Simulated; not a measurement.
Q: Predict a relaxed structure of Nb(NHMe)4 (C4H16N4Nb), charge 0, doublet, at r2SCAN-D4/def2-SVP.

A: 
```xyz
25

Nb    0.000    0.000    0.000
N     0.484   -0.278    1.917
C     0.800    0.721    2.923
H     0.774   -1.209    2.231
H     1.884    0.792    3.145
H     0.475    1.716    2.576
H     0.280    0.530    3.882
N     1.580    0.317   -1.180
C     2.496   -0.659   -1.745
H     1.972    1.261   -1.251
H     3.476   -0.690   -1.229
H     2.058   -1.669   -1.670
H     2.695   -0.475   -2.819
N    -1.131    1.636   -0.181
C    -2.157    2.129    0.721
H    -1.198    2.101   -1.091
H    -3.187    1.946    0.355
H    -2.068    1.626    1.699
H    -2.064    3.216    0.909
N    -0.934   -1.675   -0.557
C    -1.138   -2.191   -1.899
H    -1.548   -2.151    0.109
H    -2.172   -2.046   -2.272
H    -0.465   -1.676   -2.605
H    -0.912   -3.273   -1.971
```
Point group D2 (tolerance 0.1 Å). The metal has 4 neighbours: N 2.00 Å, N 2.00 Å, N 2.00 Å, N 2.00 Å. This is one stationary point.

In the def2 sets Nb takes a core potential; there is no spin–orbit coupling.

The r2SCAN-D4/def2-SVP relaxation behind this (25 atoms in its input) took 89 s of wall time on 4 threads of Arm Neoverse V2. Command: `dft run in.yaml --threads 4 --pin off --events-out ev --progress --plain --max-ram 6963MiB`. The host was shared with other jobs. The program was a development build.
